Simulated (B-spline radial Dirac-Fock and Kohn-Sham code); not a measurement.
Auger decay of the M3 hole in Cf

System: the Cf atom in the configuration [Rn] 5f10 7s2.

Method: one-electron (LDA, Dirac) transition rates at Dirac-Fock energies. Computed with a radial B-spline solver. Kinetic energies are configuration averages from the vacuum level; the two-hole energies are estimated from single-hole states.

```csv
transition,kinetic energy (eV),width (meV),share (%)
M3-M5N6,288.4,2880,25.0
M3-M5N7,306.9,3510,30.3
M3-M4O3,355.9,146,1.3
M3-M5O1,427.4,335,2.9
M3-M5O2,507.1,366,3.2
M3-M5O3,592.8,344,3.0
M3-M5O4,712.1,117,1.0
M3-M5O5,725.4,176,1.5
M3-M5O6,854.6,140,1.2
M3-M5O7,856.6,157,1.4
M3-N3N3,2493.9,140,1.2
M3-N3N4,2794.7,214,1.9
M3-N3N5,2858.0,274,2.4
M3-N3N6,3251.2,214,1.9
M3-N3N7,3268.2,243,2.1
M3-N6N7,4023.9,259,2.2
```

Coster-Kronig rates are the weakest part of this model and often come out 1.5 to 2.5 times too large. The listed channels hold 82 % of the non-radiative rate. Summed by principal shells, of 11.6 eV in all: MMN 56.8 %, MNN 18.4 %, MMO 17.1 %, MNO 5.0 %, MMP 1.8 %, MNP 0.4 %.
